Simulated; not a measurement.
One composition, many first guesses: Al(Me)2F, drawn as [CH3][Al]([CH3])[F]. Multiplicity 1 throughout.

Each start was first relaxed at a cheaper level, as named. Atoms are numbered as in the pre-relaxed start A:

```xyz
10

Al    -0.4202     0.3084    -0.3759
C      1.3779     0.0420    -1.0806
H      1.3511    -0.5306    -2.0128
H      2.0305    -0.4867    -0.3819
H      1.8493     1.0001    -1.3202
C     -1.0824    -0.2678     1.3651
H     -0.9994    -1.3536     1.4774
H     -2.1269     0.0070     1.5240
H     -0.4917     0.1715     2.1755
F     -1.4885     1.1098    -1.3707
```
Charge 0, spin multiplicity 1.

Method: frozen-core MP2/def2-TZVP, restricted.

```tsv
	start	first stationary point	final structure	point group; torsions C2-Al1-C6-H7, C6-Al1-C2-H3 (°)	ΔE (kcal/mol)
A	torsions set: C2-Al1-C6-H7 = -60 deg, C6-Al1-C2-H3 = 120 deg; pre-relaxed with B3LYP (VWN5)/def2-TZVP	very flat minimum	same bonds	Cs; -59, 121	0.0
B	reference geometry (rough xTB geometry); pre-relaxed with B3LYP (VWN5)/def2-TZVP	very flat minimum	same bonds	C1; -105, 45	0.0
C	torsions set: C2-Al1-C6-H7 = 180 deg, C6-Al1-C2-H3 = 180 deg; pre-relaxed with B3LYP (VWN5)/def2-TZVP	saddle of order 1 or more (C2v; mode on H; against the end: another conformation, F–Al–C–H torsions 0/1/120/121/122° against 17/103/139°)	same bonds	C2; 163, 163	0.0
D	flat 2D drawing taken as the geometry; pre-relaxed with B3LYP (VWN5)/def2-TZVP	saddle of order 5 (C2v; mode on H)	same bonds	C2; -89, -90	0.0
```

A symmetric start tends to keep its symmetry and may stop on a saddle point; such points were followed down their imaginary modes. ΔE is the electronic energy of the final structure above the lowest one found. Bonds are judged by distance (1.2 times the sum of covalent radii, 1.32 for bridging hydrogen, 1.5 where pieces are held stiffly; atoms across a flat four-ring of two O, N, S or halogen bridges, and doubly bridged s-block atoms, are not joined). These are local relaxations, not a global search.
